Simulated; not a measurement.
Results of a calculation; reference values are marked as such.
Species: Yb3+. Configuration: [Kr] 4d10 4f14 5s2 5p5 (not the ground configuration). Code: a radial shooting solver on a logarithmic mesh with Libxc functionals. Model: scalar-relativistic Kohn-Sham, BLYP, spin-polarised, spherical densities, point nucleus; open shells are filled with parallel spins first (spin-orbit coupling, left out, can overturn this in heavy ions).

Normalised radial functions P(r) = r R(r), r in bohr:

```
   r/bohr * 5d up (the largest magnitude, 0.711, reaches the edge; | marks zero)
 0.002383                             *
 0.003729                             *
 0.005837                             *
  0.00921                             *
  0.01441                             *
  0.02256                             |*
  0.03531                             |*
  0.05572                             |  *
   0.0872                             |     *
   0.1365                             |       *
   0.2136                             | *
   0.3371                   *         |
   0.5276                   *         |
   0.8257                             |      *
    1.292                             |                        *
    2.039                             |                          *
    3.192                             |              *
    4.995                             |  *
    7.819                             *
```

5d up (empty): eigenvalue -25.109 eV, 2 radial nodes at r = 0.228, 0.699 bohr, <r> = 2.09 bohr, 90 % of the charge inside 3.18 bohr.

Run time: the run behind this took 0.34 s (wall time) on one thread (processor not recorded).
